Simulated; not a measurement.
The numbers below are computed, except where a source is named.
Initial-state core-level shifts of neutral californium when its valence configuration changes from [Rn] 5f10 7s2. Level of theory: Dirac Kohn-Sham, PBE, spin-unpolarised, spherical densities, finite nucleus; open shells fill j = l - 1/2 first; Fermi nuclear charge, rms radius 5.84 fm (estimated from 0.836 A^(1/3) + 0.57 fm) (a radial shooting solver on a logarithmic mesh with Libxc functionals). Shifts are changes of the shell-averaged eigenvalues in eV (positive: less bound); the change of the density at the nucleus, which sets a Mossbauer isomer shift, is in e/bohr^3, on a base of 1.028e+07.

valence                  2s       3d       4p       4f  density at nucleus
5f10 6d0.5 7s1.5     +0.218   +0.212   +0.211   +0.211                -112
5f9 6d1 7s2          -4.877   -5.173   -5.167   -5.198                +206
5f10 6d1 7s1         +0.354   +0.344   +0.343   +0.342                -219
5f9.5 7s2 7p0.5      -3.487   -3.612   -3.612   -3.625                +141
5f9 6d1 7s1 7p1      -6.020   -6.312   -6.309   -6.339                  -6
5f9.5 6d1 7s1 7p0.5  -2.637   -2.779   -2.781   -2.796                -122
5f8 6d2 7s2          -9.969  -10.637  -10.599  -10.668                +428

Timing: 8 timed runs behind this needed 0.21 to 0.24 s of wall time each (median 0.23 s), on one thread (processor not recorded).
